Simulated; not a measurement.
C5H5In, SMILES `C#[C][In]([CH3])[C]#C`, one more setting.

```yaml
crystal:
  periodic: [false, false, false]
  atoms:
    - {symbol: C, position_ang: [2.774629, -0.418036, -1.666768]}
    - {symbol: C, position_ang: [1.743559, -0.261028, -1.054084]}
    - {symbol: In, position_ang: [-0.009037, -0.001840, 0.058730]}
    - {symbol: C, position_ang: [-0.053935, -0.262713, 2.173870]}
    - {symbol: C, position_ang: [-1.701407, 0.523192, -1.052280]}
    - {symbol: C, position_ang: [-2.700277, 0.827377, -1.662859]}
    - {symbol: H, position_ang: [3.678922, -0.554401, -2.215465]}
    - {symbol: H, position_ang: [0.108151, -1.315505, 2.411947]}
    - {symbol: H, position_ang: [-1.012994, 0.052473, 2.582071]}
    - {symbol: H, position_ang: [0.748103, 0.315146, 2.634672]}
    - {symbol: H, position_ang: [-3.575704, 1.095344, -2.209834]}
basis:
  gaussian: {orbitals: def2-TZVP}
hamiltonian: {xc: {name: B3LYP5}}
```

```sh
$ dft run in.yaml --threads 4 --pin off --events-out ev --progress --plain --max-ram 10444MiB
```

It prints (some lines left out):

```
Functional definition: B3LYP5
1585 factors; their error is unknown
mean field evaluation 1: about -10415.7528 eV, gradient 8.9e1 eV
mean field evaluation 2: about -10398.1381 eV, gradient 1.1e2 eV
mean field evaluation 4: about -10434.0105 eV, gradient 1.7e1 eV
mean field evaluation 8: about -10434.7291 eV, gradient 2.6e-1 eV
mean field evaluation 16: about -10434.7580 eV, gradient 2.4e-4 eV
mean field -10434.75801441 eV, -383.4702840966 hartree, gradient 2.4e-5 eV, S^2 0.000000; 0 other end points of the search recorded, 0 dependent functions left out
reference -10434.75833516 eV, -383.4702958837 hartree; 28, 28 occupied and 207, 207 virtual orbitals, 1585 factors
Total energy: -10434.75833516 eV, -383.4702958837 hartree
```

It took 2.8 s on 4 threads of an AMD EPYC 7B13 on a shared host, with 0.48 GiB of host memory at the peak.
